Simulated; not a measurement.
A geometry optimisation was started from the structure below. [NbO2Cl2]−, start shape: seesaw, trans Cl/Cl.

```xyz
5

Nb    -0.2154    -0.3731     0.0000
Cl    -0.2154    -0.3731     2.7682
Cl    -0.2154    -0.3731    -2.7682
O      1.9387    -0.3731     0.0000
O     -1.2925     1.4924     0.0000
```
Charge -1, spin multiplicity 1.

**Question.** Describe the outcome of relaxing it with PBE0-D3(BJ)/def2-TZVPD with def2 ECPs, restricted as run.

**Answer.** After 11 energy evaluations the energy has fallen by 181.8 kcal/mol and the intended bonds are there, in a shape that is tetrahedral. The end point (C2v): minimum.

Final distances Nb1–Cl2 2.391 Å, Nb1–Cl3 2.391 Å, Nb1–O4 1.727 Å, Nb1–O5 1.727 Å; angles at Nb1 107, 110, 110, 110, 110, 110°.

Bonds are judged by distance (1.2 times the sum of covalent radii, 1.32 for bridging hydrogen, 1.5 where pieces are held stiffly; atoms across a flat four-ring of two O, N, S or halogen bridges, and doubly bridged s-block atoms, are not joined).
